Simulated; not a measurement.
Reactions of `NC1=COC1`.

Calculated with an electronic-structure code (gas phase, PBE0-D4/def2-TZVP geometries, no zero-point term in ΔE). CBS: MP2 limit from def2 TZ/QZ plus the TZ coupled-cluster correction, frozen cores. This one scheme is used for every species, atoms too. No spin–orbit coupling; open shells (•) take unrestricted orbitals. Spin–orbit coupling would lower the free atoms: a little for C, O. Bonds to Br are less sure, by a few kJ/mol each and by 10 to 20 or more in all where they break to atoms, as the def2 sets lack core-valence functions. Scalar relativity is left out up to krypton. One conformer a species, not always the lowest.

(1) Order these by ΔE at CCSD(T)/CBS, lowest first. (Best estimate.)
A. `NC1=COC1` + H₂O → `OC1=COC1` + NH₃
B. `NC1=COC1` → `CCOC#N`
C. `NC1=COC1` → `N=CC1CO1`
D. `NC1=COC1` → `CC1=C(O)N1`
E. `NC1=COC1` → `CC(N)=C=O`
F. `NC1=COC1` → 3 C• + 5 H• + N• + O•
G. `NC1=COC1` → `NC1=C(O)C1`
H. `NC1=COC1` + HBr → `BrC1=COC1` + NH₃

Largest T1 diagnostic: 0.015, for `CC(N)=C=O`.

## Answers

(1) B (-1.09 eV), E (-0.93 eV), C (-0.35 eV), H (-0.06 eV), A (+0.27 eV), G (+0.60 eV), D (+1.22 eV), F (+41.89 eV).

Wall times of runs on species here (2 to 10 atoms): PBE0-D4/def2-TZVP relaxation (11 runs), 0.8 to 57 s each; PBE0-D4/def2-TZVP vibrational analysis (11 runs), 0.8 s to 3.5 min each. They ran on 2 to 4 threads of various AMD EPYC and Arm Neoverse processors (where recorded). Some hosts were shared, and the program was a development build.
